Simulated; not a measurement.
The ytterbium ion Yb2+, 68 electrons, occupied as [Xe] 4f14 (the NIST ground configuration).

All-electron calculation, Dirac Kohn-Sham, PBE, spin-unpolarised, spherical densities, finite nucleus; Fermi nuclear charge, rms radius 5.3108 fm. Program: a radial shooting solver on a logarithmic mesh with Libxc functionals.

Energy parts (hartree):
total: -14073.5932
kinetic: 15630.2945
electron-nucleus: -34909.2228
Hartree: 5499.6545
exchange-correlation: -294.3194

Orbitals (lengths in bohr, moments of r in powers of bohr):
\begin{tabular}{lrrrr}
orbital & occ. & eigenvalue (hartree) & <r> & small-component weight \\ \hline
1s1/2 & 2 & -2247.765 & 0.01966 & 6.90e-02 \\
2s1/2 & 2 & -381.0580 & 0.08275 & 1.55e-02 \\
2p1/2 & 2 & -363.5315 & 0.06872 & 1.55e-02 \\
2p3/2 & 4 & -325.0545 & 0.07622 & 1.42e-02 \\
3s1/2 & 2 & -86.29897 & 0.2163 & 5.03e-03 \\
3p1/2 & 2 & -78.55412 & 0.2061 & 4.97e-03 \\
3p3/2 & 4 & -70.38705 & 0.2201 & 4.59e-03 \\
3d3/2 & 4 & -57.19061 & 0.1935 & 4.47e-03 \\
3d5/2 & 6 & -55.40618 & 0.1978 & 4.36e-03 \\
4s1/2 & 2 & -17.40629 & 0.4879 & 1.62e-03 \\
4p1/2 & 2 & -14.27060 & 0.4957 & 1.54e-03 \\
4p3/2 & 4 & -12.42271 & 0.5281 & 1.39e-03 \\
4d3/2 & 4 & -7.26324 & 0.5536 & 1.20e-03 \\
4d5/2 & 6 & -6.92691 & 0.5651 & 1.16e-03 \\
5s1/2 & 2 & -2.55685 & 1.208 & 3.22e-04 \\
5p1/2 & 2 & -1.70989 & 1.363 & 2.51e-04 \\
5p3/2 & 4 & -1.48462 & 1.476 & 2.15e-04 \\
4f5/2 & 6 & -0.67446 & 0.7695 & 7.09e-04 \\
4f7/2 & 8 & -0.62596 & 0.7902 & 6.88e-04 \\
6s1/2 & 0 & -0.56038 & 3.230 & 4.83e-05 \\
5d3/2 & 0 & -0.49997 & 2.388 & 7.87e-05 \\
5d5/2 & 0 & -0.48616 & 2.453 & 7.41e-05 \\
\end{tabular}

The highest occupied level is 4f7/2 at -17.033 eV. Summed over all electrons, <r^2> = 36.15 bohr^2, which gives a Langevin (diamagnetic) susceptibility term of -28.6 x 10^-6 cm^3/mol. For comparison, the ionisation energy in NIST's Atomic Spectra Database is 25.05 eV (semi-empirical). In exact Kohn-Sham theory the highest level is minus the ionisation energy, but local and semilocal functionals leave it too shallow, through self-interaction and a potential that decays too fast; potentials with the right tail come closer.

Time and hardware: the run behind this took 0.25 s on one thread of Intel Xeon Platinum 8259CL. The host was shared with other jobs.
